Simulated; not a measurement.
Reactions of `N[SiH](O)[SiH2]F`.

Gas-phase electronic energies from the program, PBE0-D4/def2-TZVP geometries. CCSD(T)/CBS adds triple-zeta CCSD(T) − MP2 to the extrapolated MP2 energy (def2 sets, frozen cores). This one scheme is used for every species. DFT in def2-TZVPP. Open shells (•) are unrestricted, without spin–orbit coupling. Elements past krypton have def2 core potentials. For Sb outer-core shells are correlated without core-valence functions, which leaves a few kJ/mol of doubt a bond. Each species was taken in one conformer, which may not be the lowest.

| reaction | CCSD(T)/CBS(def2) (kcal/mol) |
| --- | --- |
| `N[SiH](O)[SiH2]F` + H₂ → `N[SiH2][SiH2]F` + H₂O | 19.9 |
| `N[SiH](O)[SiH2]F` → `F[SiH2]`• + `N[SiH]O`• | 81.7 |
| `N[SiH](O)[SiH2]F` → `N[SiH2][SiH](O)F` | -1.1 |
| `N[SiH](O)[SiH2]F` + `B[Si](F)(F)F` → `B[SiH](N)[SiH2]F` + `O[Si](F)(F)F` | -4.4 |
| `N[SiH](O)[SiH2]F` + `C[SiH2]CF` → `N[SiH](O)F` + `C[SiH2]C[SiH2]F` | ? |
| `N[SiH](O)[SiH2]F` + `N[SiH](N)F` → `N[Si@H](O)N[Si@@H](N)F` + `F[SiH3]` | -25.5 |
| `N[SiH](O)[SiH2]F` → `O[SiH2]F` + `N[SiH]` | ? |
| `N[SiH](O)[SiH2]F` + `[CH3][SbH2]` → `F[SiH2][SbH2]` + `C[SiH](N)O` | ? |
| `N[SiH](O)[SiH2]F` → `N[Si]O` + `F[SiH3]` | 27.2 |
| `N[SiH](O)[SiH2]F` → `N[SiH2]F` + `O[SiH]` | 38.0 |

Q: Fill in the missing values. (Estimate.)

A: Computed: `N[SiH](O)[SiH2]F` + `C[SiH2]CF` → `N[SiH](O)F` + `C[SiH2]C[SiH2]F`: -75.4 kcal/mol; `N[SiH](O)[SiH2]F` → `O[SiH2]F` + `N[SiH]`: +31.5 kcal/mol; `N[SiH](O)[SiH2]F` + `[CH3][SbH2]` → `F[SiH2][SbH2]` + `C[SiH](N)O`: -18.1 kcal/mol.

Largest T1 diagnostic: 0.016, for `O[SiH]`.

Wall times of runs on species here (2 to 15 atoms): PBE0-D4/def2-TZVPP single point (24 runs), 0.05 to 4.7 s each on 2 to 4 threads, plus one NVIDIA H100 GPU for one of the runs; PBE0-D4/def2-TZVP vibrational analysis (19 runs), 0.15 s to 3.1 min each on 2 to 4 threads. They ran on various AMD EPYC, Arm Neoverse and Intel Xeon processors (where recorded). Some hosts and some GPUs were shared, so the times are rough. The program was a development build.
